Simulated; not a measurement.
The numbers below are computed, except where a source is named.
Dispersion coefficients C6 (hartree bohr^6) between ground-configuration atoms and ions, from the Casimir-Polder integral (3/pi) of alpha_A(iw) alpha_B(iw). Level of theory: scalar-relativistic Kohn-Sham, LB94 model potential, spin-polarised, spherical densities, finite nucleus; open shells are filled with parallel spins first (spin-orbit coupling, left out, can overturn this in heavy ions); Fermi nuclear charge, rms radius of each element as measured or else 0.836 A^(1/3) + 0.57 fm (a radial shooting solver on a logarithmic mesh with Libxc functionals). Response by self-consistent Sternheimer equations with the Hartree and adiabatic LDA kernel, the relativistic mass of each level held fixed and spin-orbit coupling left out. For heavy and open-shell atoms this level of theory can miss by tens of per cent.

C6       Fr    Ra+   Ac2+   Th3+   Pa4+
Fr     2651
Ra+    1438  833.4
Ac2+  945.3  569.9  399.6
Th3+  333.1  219.2  163.6  81.37
Pa4+  250.1  169.3  128.5  66.56  54.94

Static polarisabilities (bohr^3): Fr ([Rn] 7s1) 190.0, Ra+ ([Rn] 7s1) 78.32, Ac2+ ([Rn] 7s1) 44.43, Th3+ ([Rn] 5f1) 12.28, Pa4+ ([Rn] 5f1) 7.887. The combination rule 2 Ca Cb / ((alpha_b/alpha_a) Ca + (alpha_a/alpha_b) Cb) gives 208.7 for Th3+-Ra+, against 219.2 from the integral.

Run times: 5 timed runs behind this took 1.5 to 1.7 s of wall time each (median 1.5 s), on one thread (processor not recorded).
